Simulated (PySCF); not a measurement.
These are PBE-D3(BJ)/def2-TZVP // B3LYP-D3(BJ)/def2-SVP run with PySCF 2.14.0 values and carry that method's errors. All species are isolated molecules in the gas phase. One relaxed conformer stands for a flexible species; it need not be the lowest. 

Reference species (SMILES): `CC[Si](C)(C)C` (C–C–Si–C torsion 60°) (neutral, multiplicity 1).

The HOMO–LUMO gap comes out as 6.62 eV and the HOMO is -6.53 eV.

Changed species: `C[Si](C)(C)C` (0 of 4 CH3 replaced by C2H5; the reference has 1 of 4 CH3 replaced by C2H5).

Problem. What does the change do to the HOMO–LUMO gap and HOMO?

Solution. the HOMO–LUMO gap rises by 0.47 eV, to 7.09 eV; the HOMO drops by 0.46 eV, to -6.99 eV.
